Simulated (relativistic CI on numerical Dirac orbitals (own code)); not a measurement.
Energy levels of At³⁷⁺

Method of calculation: Dirac-Coulomb-Breit CI, separate exchange-only KLI orbitals for each configuration, model QED (radiative potential, 1s self-energy scaled to tabulated hydrogen-like ionisation energies), unscaled Slater integrals (own radial code, finite nucleus).

CI space (outside the closed core [Ar] 3d10): 4s²4p⁶4d¹⁰4f², 4s²4p⁶4d⁹4f³, 4s²4p⁶4d¹⁰4f5s, 4s²4p⁵4d¹⁰4f³, 4s²4p⁶4d¹⁰4f5p, 4s²4p⁶4d¹⁰5s², 4s4p⁶4d¹⁰4f³, 4s²4p⁶4d¹⁰5s5p, 4s²4p⁶4d¹⁰4f5d, 4s²4p⁶4d⁹4f²5s, 4s²4p⁶4d¹⁰5p², 4s²4p⁶4d¹⁰5s5d, 4s²4p⁶4d⁹4f5s², 4s²4p⁶4d¹⁰4f5f, 4s²4p⁶4d⁹4f²5p, 4s²4p⁶4d¹⁰5p5d. Levels of other configurations are missing.

The lowest level is 4s²4p⁶4d¹⁰4f² ³H4, with 83 % of that term; Hund's rules for 4s²4p⁶4d¹⁰4f² give ³H with J = 4, in agreement.

| No. | Configuration | Term | J | E (cm⁻¹) | % | Landé g | jj configuration (%) |
| --- | --- | --- | --- | --- | --- | --- | --- |
| 1 | 4s²4p⁶4d¹⁰4f² | ³H | 4 | 0 | 83 | 0.832 | 4f5/2^2 (99) |
| 2 | 4s²4p⁶4d¹⁰4f² | ³F | 2 | 29547 | 77 | 0.746 | 4f5/2^2 (94) |
| 3 | 4s²4p⁶4d¹⁰4f² | ³H | 5 | 68834 | 100 | 1.028 | 4f5/2 4f7/2 (100) |
| 4 | 4s²4p⁶4d¹⁰4f² | ¹G | 4 | 85730 | 45 | 1.068 | 4f5/2 4f7/2 (99) |
| 5 | 4s²4p⁶4d¹⁰4f² | ³F | 3 | 87255 | 100 | 1.079 | 4f5/2 4f7/2 (100) |
| 6 | 4s²4p⁶4d¹⁰4f² | ³P | 0 | 111584 | 84 |  | 4f5/2^2 (91) |
| 7 | 4s²4p⁶4d¹⁰4f² | ³H | 6 | 115048 | 72 | 1.115 | 4f5/2 4f7/2 (66) |
| 8 | 4s²4p⁶4d¹⁰4f² | ³P | 2 | 131340 | 44 | 1.154 | 4f5/2 4f7/2 (90) |
| 9 | 4s²4p⁶4d¹⁰4f² | ³P | 1 | 153740 | 100 | 1.496 | 4f5/2 4f7/2 (100) |
| 10 | 4s²4p⁶4d¹⁰4f² | ³F | 4 | 161859 | 58 | 1.135 | 4f7/2^2 (100) |
| 11 | 4s²4p⁶4d¹⁰4f² | ¹I | 6 | 172663 | 72 | 1.043 | 4f7/2^2 (66) |
| 12 | 4s²4p⁶4d¹⁰4f² | ³P | 2 | 212061 | 54 | 1.252 | 4f7/2^2 (96) |
| 13 | 4s²4p⁶4d¹⁰4f² | ¹S | 0 | 309881 | 84 |  | 4f7/2^2 (91) |
| 14 | 4s²4p⁶4d⁹4f³ | ⁵H° | 3 | 2029540 | 44 | 0.717 | 4d5/2^5 4f5/2^3 (81) |
| 15 | 4s²4p⁶4d⁹4f³ | ⁵H° | 4 | 2029800 | 35 | 0.928 | 4d5/2^5 4f5/2^3 (88) |
| 16 | 4s²4p⁶4d⁹4f³ | ⁵G° | 2 | 2036987 | 83 | 0.390 | 4d5/2^5 4f5/2^3 (79) |
| 17 | 4s²4p⁶4d⁹4f³ | ⁵I° | 5 | 2050002 | 27 | 0.956 | 4d5/2^5 4f5/2^3 (83) |
| 18 | 4s²4p⁶4d⁹4f³ | ³D° | 2 | 2065602 | 25 | 1.173 | 4d5/2^5 4f5/2^3 (85) |
| 19 | 4s²4p⁶4d⁹4f³ | ⁵K° | 6 | 2069972 | 27 | 0.945 | 4d5/2^5 4f5/2^3 (87) |
| 20 | 4s²4p⁶4d⁹4f³ | ³L° | 7 | 2070710 | 36 | 0.940 | 4d5/2^5 4f5/2^3 (89) |
| 21 | 4s²4p⁶4d⁹4f³ | ⁵D° | 1 | 2074763 | 36 | 1.141 | 4d5/2^5 4f5/2^3 (82) |
| 22 | 4s²4p⁶4d⁹4f³ | ⁵H° | 5 | 2090074 | 35 | 1.082 | 4d5/2^5 4f5/2^2 4f7/2 (81) |
| 23 | 4s²4p⁶4d⁹4f³ | ³F° | 4 | 2091296 | 24 | 1.116 | 4d5/2^5 4f5/2^3 (62) |
| 24 | 4s²4p⁶4d⁹4f³ | ⁵F° | 3 | 2098083 | 33 | 1.153 | 4d5/2^5 4f5/2^2 4f7/2 (61) |
| 25 | 4s²4p⁶4d⁹4f³ | ⁵D° | 0 | 2100710 | 78 |  | 4d5/2^5 4f5/2^3 (55) |
| 26 | 4s²4p⁶4d⁹4f³ | ⁵G° | 4 | 2103548 | 37 | 1.053 | 4d5/2^5 4f5/2^2 4f7/2 (68) |
| 27 | 4s²4p⁶4d⁹4f³ | ⁵H° | 6 | 2105453 | 43 | 1.122 | 4d5/2^5 4f5/2^2 4f7/2 (73) |
| 28 | 4s²4p⁶4d⁹4f³ | ⁵G° | 3 | 2106604 | 44 | 0.969 | 4d5/2^5 4f5/2^2 4f7/2 (86) |
| 29 | 4s²4p⁶4d⁹4f³ | ³H° | 4 | 2109790 | 30 | 1.056 | 4d5/2^5 4f5/2^2 4f7/2 (84) |
| 30 | 4s²4p⁶4d⁹4f³ | ⁵D° | 3 | 2114326 | 26 | 1.178 | 4d5/2^5 4f5/2^3 (47) |
| 31 | 4s²4p⁶4d⁹4f³ | ⁵L° | 8 | 2114391 | 53 | 1.053 | 4d5/2^5 4f5/2^2 4f7/2 (95) |
| 32 | 4s²4p⁶4d⁹4f³ | ⁵K° | 7 | 2121346 | 39 | 1.080 | 4d5/2^5 4f5/2^2 4f7/2 (86) |
| 33 | 4s²4p⁶4d⁹4f³ | ⁵D° | 2 | 2126404 | 36 | 1.505 | 4d5/2^5 4f5/2^2 4f7/2 (81) |
| 34 | 4s²4p⁶4d⁹4f³ | ³I° | 5 | 2128614 | 27 | 1.042 | 4d5/2^5 4f5/2^2 4f7/2 (94) |
| 35 | 4s²4p⁶4d⁹4f³ | ³F° | 3 | 2130242 | 31 | 1.021 | 4d5/2^5 4f5/2^2 4f7/2 (75) |
| 36 | 4s²4p⁶4d⁹4f³ | ⁵G° | 5 | 2133617 | 35 | 1.157 | 4d5/2^5 4f5/2^2 4f7/2 (82) |
| 37 | 4s²4p⁶4d⁹4f³ | ⁵G° | 6 | 2134837 | 42 | 1.193 | 4d5/2^5 4f5/2^2 4f7/2 (67) |
| 38 | 4s²4p⁶4d⁹4f³ | ⁵F° | 4 | 2137156 | 23 | 1.093 | 4d5/2^5 4f5/2^2 4f7/2 (86) |
| 39 | 4s²4p⁶4d⁹4f³ | ⁵L° | 9 | 2137992 | 49 | 1.096 | 4d5/2^5 4f5/2^2 4f7/2 (73) |
| 40 | 4s²4p⁶4d⁹4f³ | ⁵S° | 2 | 2139115 | 26 | 1.290 | 4d5/2^5 4f5/2^2 4f7/2 (90) |
| 41 | 4s²4p⁶4d⁹4f³ | ⁵H° | 5 | 2141054 | 30 | 1.089 | 4d5/2^5 4f5/2^2 4f7/2 (74) |
| 42 | 4s²4p⁶4d⁹4f³ | ⁵H° | 7 | 2143814 | 39 | 1.160 | 4d5/2^5 4f5/2^2 4f7/2 (66) |
| 43 | 4s²4p⁶4d⁹4f³ | ⁵D° | 4 | 2146086 | 36 | 1.217 | 4d5/2^5 4f5/2^2 4f7/2 (82) |
| 44 | 4s²4p⁶4d⁹4f³ | ⁵G° | 3 | 2146967 | 27 | 0.999 | 4d5/2^5 4f5/2^3 (54) |
| 45 | 4s²4p⁶4d⁹4f³ | ³D° | 1 | 2150213 | 32 | 0.995 | 4d5/2^5 4f5/2^2 4f7/2 (72) |
| 46 | 4s²4p⁶4d⁹4f³ | ³M° | 10 | 2151063 | 43 | 1.106 | 4d5/2^5 4f5/2^2 4f7/2 (76) |
| 47 | 4s²4p⁶4d⁹4f³ | ³K° | 6 | 2152161 | 34 | 0.987 | 4d5/2^5 4f5/2^2 4f7/2 (89) |
| 48 | 4s²4p⁶4d⁹4f³ | ⁵D° | 1 | 2154664 | 46 | 1.541 | 4d5/2^5 4f5/2^3 (52) |
| 49 | 4s²4p⁶4d⁹4f³ | ³H° | 5 | 2156055 | 23 | 1.002 | 4d5/2^5 4f5/2^2 4f7/2 (45) |
| 50 | 4s²4p⁶4d⁹4f³ | ³I° | 7 | 2157875 | 33 | 1.064 | 4d5/2^5 4f5/2^2 4f7/2 (92) |
| 51 | 4s²4p⁶4d⁹4f³ | ⁵K° | 8 | 2159428 | 28 | 1.121 | 4d5/2^5 4f5/2^2 4f7/2 (68) |
| 52 | 4s²4p⁶4d⁹4f³ | ³F° | 2 | 2159749 | 30 | 0.838 | 4d5/2^5 4f5/2^2 4f7/2 (53) |
| 53 | 4s²4p⁶4d⁹4f³ | ³H° | 6 | 2161412 | 26 | 1.121 | 4d5/2^5 4f5/2^2 4f7/2 (85) |
| 54 | 4s²4p⁶4d⁹4f³ | ³F° | 2 | 2162393 | 30 | 0.946 | 4d5/2^5 4f5/2^2 4f7/2 (59) |
| 55 | 4s²4p⁶4d⁹4f³ | ⁵D° | 4 | 2162678 | 21 | 1.060 | 4d5/2^5 4f5/2^2 4f7/2 (77) |
| 56 | 4s²4p⁶4d⁹4f³ | ³G° | 3 | 2171558 | 25 | 1.115 | 4d5/2^5 4f5/2^2 4f7/2 (78) |
| 57 | 4s²4p⁶4d⁹4f³ | ⁵H° | 6 | 2172305 | 34 | 1.099 | 4d5/2^5 4f5/2^2 4f7/2 (71) |
| 58 | 4s²4p⁶4d⁹4f³ | ³P° | 0 | 2175266 | 48 |  | 4d5/2^5 4f5/2^2 4f7/2 (59) |
| 59 | 4s²4p⁶4d⁹4f³ | ³D° | 2 | 2175980 | 27 | 1.185 | 4d5/2^5 4f5/2^2 4f7/2 (82) |
| 60 | 4s²4p⁶4d⁹4f³ | ³G° | 4 | 2177420 | 22 | 1.095 | 4d5/2^5 4f5/2^3 (39) |
| 61 | 4s²4p⁶4d⁹4f³ | ³F° | 4 | 2181892 | 28 | 1.119 | 4d5/2^5 4f5/2 4f7/2^2 (73) |
| 62 | 4s²4p⁶4d⁹4f³ | ³K° | 8 | 2182543 | 33 | 1.093 | 4d5/2^5 4f5/2^2 4f7/2 (68) |
| 63 | 4s²4p⁶4d⁹4f³ | ³F° | 2 | 2186830 | 35 | 0.951 | 4d5/2^5 4f5/2^2 4f7/2 (82) |
| 64 | 4s²4p⁶4d⁹4f³ | ³I° | 5 | 2187462 | 22 | 1.046 | 4d5/2^5 4f5/2^2 4f7/2 (45) |
| 65 | 4s²4p⁶4d⁹4f³ | ³G° | 4 | 2189429 | 33 | 1.028 | 4d5/2^5 4f5/2 4f7/2^2 (69) |
| 66 | 4s²4p⁶4d⁹4f³ | ³I° | 6 | 2190061 | 40 | 1.068 | 4d5/2^5 4f5/2 4f7/2^2 (51) |
| 67 | 4s²4p⁶4d⁹4f³ | ³M° | 9 | 2191828 | 31 | 1.065 | 4d5/2^5 4f5/2 4f7/2^2 (72) |
| 68 | 4s²4p⁶4d⁹4f³ | ³S° | 1 | 2193636 | 28 | 1.617 | 4d5/2^5 4f5/2^2 4f7/2 (66) |
| 69 | 4s²4p⁶4d⁹4f³ | ³D° | 1 | 2195325 | 55 | 0.970 | 4d5/2^5 4f5/2^2 4f7/2 (92) |
| 70 | 4s²4p⁶4d⁹4f³ | ³G° | 3 | 2196989 | 40 | 0.998 | 4d5/2^5 4f5/2^2 4f7/2 (76) |

Energies count from the lowest computed level; ° marks odd parity. Filled j subshells are mostly left out of the jj labels.

The mean weight of the leading LS term, summed over parents, in these 70 levels is 43 %, and that of the leading jj configuration (from the same eigenvectors) 77 %, so jj coupling describes them better and the LS labels are nominal.

At this charge energies of transitions that change n are usually good to better than 1 %, and those within a shell (Δn = 0) to a few per cent. Terms inside the open d or f shell come out 10 to 20 % too wide with unscaled integrals.

LS names give the leading component of a level, which can be under half, so a name can repeat, a term be missing and a line seem to break the LS rules.

Timing: the run behind this took 2 s on one thread (processor not recorded).
